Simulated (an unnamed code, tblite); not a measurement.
Removing and adding an electron: Zn(CN)2 (ZnC₂N₂). The state is a singlet with charge 0. Geometry: PBE0-D4/def2-SVP. The unnamed code, gas phase; energy differences of separate SCF runs; the oxidised species was run as a doublet alone; the reduced species was run as a doublet alone.

Cartesian coordinates in Å:
```
Zn -0.0024 0.0006 -0.0029
C -1.4637 -0.3726 1.1364
N -2.3581 -0.6062 1.8387
C 1.4613 0.3742 -1.1388
N 2.3628 0.6041 -1.8333
```

The xTB rows come from tblite.

Question: Estimate orbital energies and vertical ionisation energies and electron affinities at: GFN1-xTB; GFN2-xTB; PBE-D4/def2-TZVP; PBE-D4/def2-TZVPD; r2SCAN-D4/def2-TZVP; r2SCAN-D4/def2-TZVPD; PBE0-D4/def2-TZVP; PBE0-D4/def2-TZVPD.

Answer: 
```csv
level,−HOMO (eV),vertical IE (eV),−LUMO (eV),vertical EA (eV),HOMO–LUMO gap (eV),IE − EA (eV),remarks
GFN1-xTB,12.27,15.43,7.58,4.67,4.70,10.76,–
GFN2-xTB,11.48,15.05,7.38,3.96,4.10,11.09,–
PBE-D4/def2-TZVP,8.71,11.75,3.23,–,5.48,–,–
PBE-D4/def2-TZVPD,8.73,–,3.25,0.89,5.48,–,HOMO above zero (-1 doublet)
r2SCAN-D4/def2-TZVP,9.13,11.96,3.03,–,6.11,–,–
r2SCAN-D4/def2-TZVPD,9.14,–,3.04,0.94,6.11,–,HOMO above zero (-1 doublet)
PBE0-D4/def2-TZVP,10.19,12.28,2.39,–,7.80,–,–
PBE0-D4/def2-TZVPD,10.20,–,2.41,0.80,7.80,–,HOMO above zero (-1 doublet)
```

   A HOMO above zero means that the electron is unbound at that level or that self-interaction error raises the level; the energy of removing that electron tells which. Raw xTB energy differences between charge states are shifted by several eV; the methods need an empirical correction for them.

Time and hardware: 18 timed runs behind this (inputs of 5 atoms), on 1 to 4 threads of Arm Neoverse V1. For example: PBE-D4/def2-TZVPD single point in the unnamed code (2 runs), 2.2 to 27 s each on 4 threads. The hosts were shared with other jobs. The unnamed code was a development build.
